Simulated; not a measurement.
The numbers below are computed, except where a source is named.
Species: Au IV. Configuration: [Xe] 4f14 5d8. Code: a radial shooting solver on a logarithmic mesh with Libxc functionals. Model: scalar-relativistic Kohn-Sham, PBE, spin-polarised, spherical densities, point nucleus; open shells are filled with parallel spins first (spin-orbit coupling, left out, can overturn this in heavy ions).

Normalised radial functions P(r) = r R(r), r in bohr:

```
   r/bohr * 5d down (the largest magnitude, 0.904, reaches the edge; | marks zero)
 0.001547                             *
  0.00208                             *
 0.002796                             *
 0.003759                             *
 0.005095                             *
  0.00685                             *
  0.00921                             *
  0.01238                             *
  0.01665                             *
  0.02238                             |*
  0.03009                             | *
  0.04046                             |  *
  0.05439                             |    *
  0.07313                             |      *
  0.09832                             |        *
   0.1322                             |       *
   0.1792                             | *
   0.2409                      *      |
   0.3238                *            |
   0.4354                   *         |
   0.5854                             | *
    0.787                             |                 *
    1.058                             |                          *
    1.423                             |                         *
    1.913                             |                 *
    2.572                             |        *
    3.457                             |  *
    4.648                             |*
    6.249                             *
```

5d down: eigenvalue -39.835 eV, 2 radial nodes at r = 0.193, 0.559 bohr, <r> = 1.44 bohr, 90 % of the charge inside 2.18 bohr.

Time and hardware: the run behind this took 0.42 s on one thread (processor not recorded).
